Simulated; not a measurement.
`O=C=[N][Al]([F])[F]` → `[F][Al][F]`• + `[N]=C=O`•  (homolysis of the Al–N bond)

Isolated molecules relaxed with PBE0-D4/def2-TZVP; ΔE leaves out vibrations. CCSD(T)/CBS is frozen-core, at the limit of the def2 triple- and quadruple-zeta sets. Open shells (•) are unrestricted, without spin–orbit coupling. One conformer a species, not always the lowest.

```tsv
species	CCSD(T)/CBS(def2) energy (Eh)
`O=C=[N][Al]([F])[F]`	-609.73314
`[F][Al][F]`•	-441.70622
`[N]=C=O`•	-167.82719
```

Problem. Work out ΔE.

Solution. ΔE = (-441.70622) + (-167.82719) − (-609.73314) = 0.19973 Eh = +125.3 kcal/mol.

Largest T1 diagnostic among the species: 0.026.

The D4 term adds +2.1 kcal/mol with B3LYP and +1.2 kcal/mol with PBE0; it sums over pairs of atoms, weighted by their polarisabilities, and B3LYP, whose exchange is more repulsive, gets the larger term. From BLYP to BHLYP (50 % exact exchange), in def2-TZVPP and without D4, ΔE moves by +7.2 kcal/mol.

B3LYP here is the variant with VWN-RPA as its local correlation; programs differ in this.

Wall-clock times of runs on species here (3 to 6 atoms): PBE0-D4/def2-TZVPP single point (3 runs), 1.1 to 3.4 s each; PBE0-D4/def2-TZVP relaxation (3 runs), 5.5 to 29 s each. They ran on 2 threads (processor not recorded). The program was a development build.
